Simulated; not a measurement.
Consider the cleavage of the Si–Si bond: `Cl[SiH2][SiH]1CC1` + H–F → `F[SiH]1CC1` + `[SiH3]Cl`.

Calculated with an electronic-structure code (gas phase, PBE0-D4/def2-TZVP geometries, no zero-point term in ΔE). CCSD(T)/CBS adds triple-zeta CCSD(T) − MP2 to the extrapolated MP2 energy (def2 sets, frozen cores). This one scheme is used for every species. Functionals use def2-TZVPP. B3LYP here is the variant with VWN-RPA as its local correlation; programs differ in this. One conformer a species, not always the lowest.

CCSD(T)/CBS gives -109.4 kJ/mol.

(1) Another level gave -95.3 kJ/mol. Which?
A. B3LYP-D4/def2-TZVPP
B. PBE0-D4/def2-TZVPP
C. PBE-D4/def2-TZVPP
D. ωB97M-V/def2-TZVPP

Largest T1 diagnostic among the species: 0.011.

Answers

(1) B. PBE0-D4 -95.3, B3LYP-D4 -113.8, PBE-D4 -89.2, ωB97M-V -120.3 kJ/mol.

From PBE to PBE0 (25 % exact exchange), in def2-TZVPP and without D4, ΔE moves by −5.4 kJ/mol. In def2-TZVPP, CCSD(T) changes the Hartree–Fock value by +43.5 kJ/mol (the triples alone add +7.3 kJ/mol) and MP2 changes it by +42.8 kJ/mol. The D4 term adds +14.0 kJ/mol with B3LYP and +8.1 kJ/mol with PBE0; it sums over pairs of atoms, weighted by their polarisabilities, and B3LYP, whose exchange is more repulsive, gets the larger term.

CCSD(T)/CBS has its own doubt, a few kJ/mol and more with outer-core shells, so smaller differences from it don't rank the levels.

Wall times of runs on species here (2 to 12 atoms): PBE-D4/def2-TZVPP single point (4 runs), 0.2 to 3.6 s each; B3LYP-D4/def2-TZVPP single point (4 runs), 0.25 to 5.5 s each; PBE0-D4/def2-TZVP relaxation (4 runs), 0.76 to 29 s each; CCSD(T)/def2-TZVPP single point (4 runs), 0.25 to 58 s each. They ran on 2 to 4 threads of Intel Xeon 6975P-C or Intel Xeon Platinum 8259CL (where recorded). Some hosts were shared, and the program was a development build.
